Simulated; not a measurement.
C₆H₁₈MoN₄⁻, that is MoN(NMe2)3 with one electron more. The state is a doublet with charge -1. Geometry PBE-D4/def2-SVP; atoms count from 1.

```xyz
29

Mo   -0.235   -0.670    0.347
N    -1.111   -2.092    0.524
N    -0.459    0.582    1.952
C    -0.170    1.990    1.844
C    -1.167    0.277    3.168
H    -1.100    2.629    1.849
H     0.368    2.214    0.899
H     0.466    2.367    2.690
H    -1.388   -0.806    3.227
H    -0.585    0.562    4.088
H    -2.147    0.828    3.246
N    -0.992    0.301   -1.302
C    -0.827   -0.311   -2.599
C    -2.300    0.902   -1.187
H    -1.585   -1.120   -2.804
H     0.175   -0.777   -2.686
H    -0.931    0.434   -3.436
H    -2.429    1.367   -0.188
H    -2.465    1.706   -1.958
H    -3.142    0.165   -1.321
N     1.688   -1.005   -0.298
C     2.356   -2.279   -0.266
C     2.419   -0.040   -1.077
H     2.507   -2.714   -1.295
H     1.770   -3.012    0.323
H     3.385   -2.218    0.188
H     1.862    0.919   -1.139
H     3.437    0.181   -0.652
H     2.601   -0.379   -2.139
```

In the def2 sets Mo takes a core potential; there is no spin–orbit coupling. Single mean-field runs in def2-TZVP are fitted with def2-universal-jkfit. The highest occupied level of the relaxed charge -1 doublet lies above zero (up to 0.09 eV). By energy differences its removal costs 0.16 eV (each at its own geometry, to the charge 0 singlet, at PBE0-D4/def2-TZVP); self-interaction error and the lack of diffuse functions both raise the level. No other spin state of charge -1 was run.

Q: Estimate the Mulliken populations from the PBE0/def2-TZVP orbitals of the program.

A: 
```json
{"atom": "Mo1", "charge (e)": "0.88", "spin (α − β)": "1.06", "d electrons": "4.12"}
{"atom": "N2", "charge (e)": "-0.66", "spin (α − β)": "-0.08", "d electrons": "–"}
{"atom": "N3", "charge (e)": "-0.50", "spin (α − β)": "0.01", "d electrons": "–"}
{"atom": "C4", "charge (e)": "-0.25", "spin (α − β)": "-0.01", "d electrons": "–"}
{"atom": "C5", "charge (e)": "-0.25", "spin (α − β)": "0.00", "d electrons": "–"}
{"atom": "H6", "charge (e)": "0.07", "spin (α − β)": "0.01", "d electrons": "–"}
{"atom": "H7", "charge (e)": "0.13", "spin (α − β)": "0.00", "d electrons": "–"}
{"atom": "H8", "charge (e)": "0.07", "spin (α − β)": "0.00", "d electrons": "–"}
{"atom": "H9", "charge (e)": "0.15", "spin (α − β)": "0.00", "d electrons": "–"}
{"atom": "H10", "charge (e)": "0.06", "spin (α − β)": "0.00", "d electrons": "–"}
{"atom": "H11", "charge (e)": "0.07", "spin (α − β)": "0.01", "d electrons": "–"}
{"atom": "N12", "charge (e)": "-0.41", "spin (α − β)": "-0.03", "d electrons": "–"}
{"atom": "C13", "charge (e)": "-0.24", "spin (α − β)": "0.00", "d electrons": "–"}
{"atom": "C14", "charge (e)": "-0.24", "spin (α − β)": "0.00", "d electrons": "–"}
{"atom": "H15", "charge (e)": "0.08", "spin (α − β)": "0.00", "d electrons": "–"}
{"atom": "H16", "charge (e)": "0.13", "spin (α − β)": "0.00", "d electrons": "–"}
{"atom": "H17", "charge (e)": "0.06", "spin (α − β)": "0.01", "d electrons": "–"}
{"atom": "H18", "charge (e)": "0.12", "spin (α − β)": "0.00", "d electrons": "–"}
{"atom": "H19", "charge (e)": "0.06", "spin (α − β)": "0.01", "d electrons": "–"}
{"atom": "H20", "charge (e)": "0.08", "spin (α − β)": "0.00", "d electrons": "–"}
{"atom": "N21", "charge (e)": "-0.48", "spin (α − β)": "0.02", "d electrons": "–"}
{"atom": "C22", "charge (e)": "-0.24", "spin (α − β)": "0.00", "d electrons": "–"}
{"atom": "C23", "charge (e)": "-0.26", "spin (α − β)": "0.00", "d electrons": "–"}
{"atom": "H24", "charge (e)": "0.06", "spin (α − β)": "0.00", "d electrons": "–"}
{"atom": "H25", "charge (e)": "0.15", "spin (α − β)": "0.00", "d electrons": "–"}
{"atom": "H26", "charge (e)": "0.06", "spin (α − β)": "0.00", "d electrons": "–"}
{"atom": "H27", "charge (e)": "0.14", "spin (α − β)": "0.00", "d electrons": "–"}
{"atom": "H28", "charge (e)": "0.07", "spin (α − β)": "0.00", "d electrons": "–"}
{"atom": "H29", "charge (e)": "0.07", "spin (α − β)": "0.02", "d electrons": "–"}
```
Mulliken values and Mayer orders depend strongly on the basis.

Q: Where does the spin sit?

A: Summed by element: Mo 1.06, N -0.08, C -0.02, H 0.04, of 1 unpaired in all. Largest on single atoms: Mo1 1.06, N2 -0.08, N12 -0.03.

Q: And the Mayer bond orders between bonded heavy atoms (over 0.3)?

A: Mo1–N2 2.79 (1.68 Å); Mo1–N3 0.79 (2.05 Å); Mo1–N12 0.86 (2.06 Å); Mo1–N21 0.79 (2.06 Å); N3–C4 1.00 (1.44 Å); N3–C5 1.01 (1.44 Å); N12–C13 1.00 (1.44 Å); N12–C14 1.01 (1.44 Å); N21–C22 1.02 (1.44 Å); N21–C23 1.01 (1.44 Å).
